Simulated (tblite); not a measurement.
Computed with GFN2-xTB (tblite): harmonic, unscaled wavenumbers at the GFN2-xTB geometry, gas phase. This tight-binding method is rough: wavenumbers can miss measured ones by several per cent, in bad cases by 10 to 20. Modes of hydrogen on silicon can be 10 to 20 % off. One conformer each. Thermal functions are those of the rigid rotor and harmonic oscillator, without mixing of conformers.

**Question.** Order these by their zero-point energy, highest first (kJ/mol).
A. `N(C)(C(=O)[C@H](C)OC)C`
B. `C=C(C)[C@H]1C=C[CH+]C1`
C. `c1ccc(-c2nncs2)cc1`
D. `[SiH3]C1=C[C@H]2C=C[C@@H]1C2`
E. `C[C@@H]1CC[C@@](F)(C(=O)Cl)C1`
F. `C=C[C@@H]1C[P@]1(=O)CC(C)=O`
G. `N#Cc1cpc2ccccc2c1`

**Answer.** A (490.0), F (426.8), B (421.0), E (415.0), D (368.2), G (329.7), C (316.0).

| SMILES | atoms | mass (u) | symmetry number | modes under 300 cm⁻¹ | ZPE (kJ/mol) | S translation (J/(mol K)) | S rotation | S vibration | S | Cp |
| --- | --- | --- | --- | --- | --- | --- | --- | --- | --- | --- |
| CO[C@@H](C)C(=O)N(C)C | 22 | 131.09 | 1 | 11 | 490.0 | 169.7 | 121.6 | 142.3 | 433.5 | 175.6 |
| C=C[C@@H]1C[P@]1(=O)CC(C)=O | 21 | 158.05 | 1 | 10 | 426.8 | 172.0 | 126.1 | 155.3 | 453.4 | 188.2 |
| C=C(C)[C@H]1C=C[CH+]C1 | 19 | 107.09 | 1 | 4 | 421.0 | 167.1 | 116.3 | 81.8 | 365.2 | 140.9 |
| C[C@@H]1CC[C@@](F)(C(=O)Cl)C1 | 20 | 164.04 | 1 | 8 | 415.0 | 172.5 | 126.1 | 128.9 | 427.5 | 165.3 |
| [SiH3]C1=C[C@H]2C=C[C@@H]1C2 | 18 | 122.06 | 1 | 3 | 368.2 | 168.8 | 118.7 | 73.9 | 361.4 | 139.8 |
| N#Cc1cpc2ccccc2c1 | 18 | 171.02 | 1 | 5 | 329.7 | 173.0 | 129.2 | 104.1 | 406.3 | 166.1 |
| c1ccc(-c2nncs2)cc1 | 17 | 162.03 | 1 | 4 | 316.0 | 172.3 | 126.5 | 94.2 | 393.0 | 148.7 |

Entropies and Cp are for 298.15 K and 1 bar.

Time and hardware: 5 of the runs behind this (GFN2-xTB harmonic vibrations; inputs of 17 to 21 atoms) needed 0.56 to 1.3 s of wall time each (median 0.9 s), on one thread of various AMD EPYC and Arm Neoverse processors. The hosts were shared, so the times are rough.
